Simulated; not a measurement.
Cartesian coordinates in Å:
```
C -0.7984 0.3801 -1.4853
O -1.1797 -0.1063 -0.2165
In 0.1221 -0.3890 1.2164
O 2.0638 -0.0792 1.1342
F -0.5464 -1.0510 2.9151
H -0.3730 1.3898 -1.4402
H -0.0749 -0.2713 -1.9900
H -1.6992 0.4232 -2.1046
H 2.4855 -0.2963 1.9709
```

The species carries charge 0 and has multiplicity 1. In: def2 effective core potential.

Q: List the PBE0/def2-TZVPP orbital energies in eV. (An estimate is asked.)

A: the program gave: Occupied: -672.41, -522.82, -522.79, -279.46, -129.04, -85.61, -85.29, -85.24, -31.07, -27.98, -27.53, -22.16, -22.14, -22.11, -21.99, -21.79, -18.70, -13.91, -12.87, -12.61, -12.39, -11.62, -10.60, -10.53, -9.72, -9.20, -8.52, -8.18. Lowest empty: -2.29, -0.83, 0.65, 0.69, 2.24, 2.24, 2.62, 3.41.
